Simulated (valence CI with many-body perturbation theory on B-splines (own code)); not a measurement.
The numbers below are computed, except where a source is named.
# Sg73+: what the settings do

Level of theory: configuration interaction combined with many-body perturbation theory (CI+MBPT): five valence electrons over a frozen Dirac-Fock core [Ar] 3d10, a basis of 6 s, 6 p, 5 d, 3 f, 1 g functions for each j, with the one-electron correlation potential Σ1, the two-electron term Σ2, the three-electron term Σ3, Breit, model QED; selected CI, second order for the rest, scaled by the run's own slope (own B-spline code, finite nucleus).

The last digits are not significant, and no measured levels were compared; by estimate large intervals hold to a few tenths of a per cent, small ones and those within an open d or f shell to about a per cent. Among the levels kept, up to 440 cm⁻¹ of a level comes from second order outside the variational space, and about a tenth of that is noise between levels of different J, which matters for small intervals.

The reference run has the lowest level (4s^2 4p1/2^2 4p3/2) J=3/2 and an ionisation energy of 5681.32 eV. Its largest variational space holds 10000 state functions.

Levels are named by their leading jj configuration (3d3/2^4 stands for four electrons in 3d with j = 3/2), which in mixed levels can hold well under half, so a name can repeat and another be missing. Letters in brackets count levels of one name in rising energy.

Changed runs:
A. factor on the speed of light 1 → 100; QED terms on → off
B. scale of Σ1 1 → 0; highest l in the core sums 6 → 7
C. scale of Σ2 1 → 0.8; cutoff of virtual states (hartree) 22472 → 40560
D. logarithmic knot step 0.27 → 1.1 (bad on purpose)

Excitation energies of the reference run in cm⁻¹, and shifts in cm⁻¹:

```
                             Level  Reference      B      C      D
        (4s^2 4p1/2^2 4d3/2) J=3/2    2214570  +3631   +547  -2636
        (4s^2 4p1/2^2 4d5/2) J=5/2    3362370  +1482  +1473  -2635
        (4s^2 4p1/2 4p3/2^2) J=3/2    5446010  -6025  -1057  +7475
        (4s^2 4p1/2 4p3/2^2) J=5/2    5507020  -5793   -888  +7140
        (4s^2 4p1/2 4p3/2^2) J=1/2    5607120  -6027   -726  +7440
        (4s^2 4p1/2^2 4f5/2) J=5/2    5748450  +2158  +1501  -2536
        (4s^2 4p1/2^2 4f7/2) J=7/2    6105920   +749  +1442  -2840
        (4s 4p1/2^2 4p3/2^2) J=5/2    7017330  -3892   -776   -401
        (4s 4p1/2^2 4p3/2^2) J=1/2    7223420  -3862    -67   -271
        (4s 4p1/2^2 4p3/2^2) J=3/2    7236510  -3783   +392    -10
(4s^2 4p1/2 4p3/2 4d3/2) J=5/2 [a]    7642180  -2387   -586  +4792
(4s^2 4p1/2 4p3/2 4d3/2) J=3/2 [a]    7656320  -2411   -385  +4731
            Ionisation energy (eV)    5681.32  -1.76  -0.14  -0.36
```

Run A ends with another lowest level, (4s^2 4p1/2 4p3/2^2) J=3/2, and an ionisation energy of 5525.38 eV.

Run times: 5 timed runs behind this took 22 to 31 s of wall time each (median 29 s), on one thread of Intel Xeon 6975P-C (Granite Rapids). The hosts were shared with other jobs, which can slow a run.
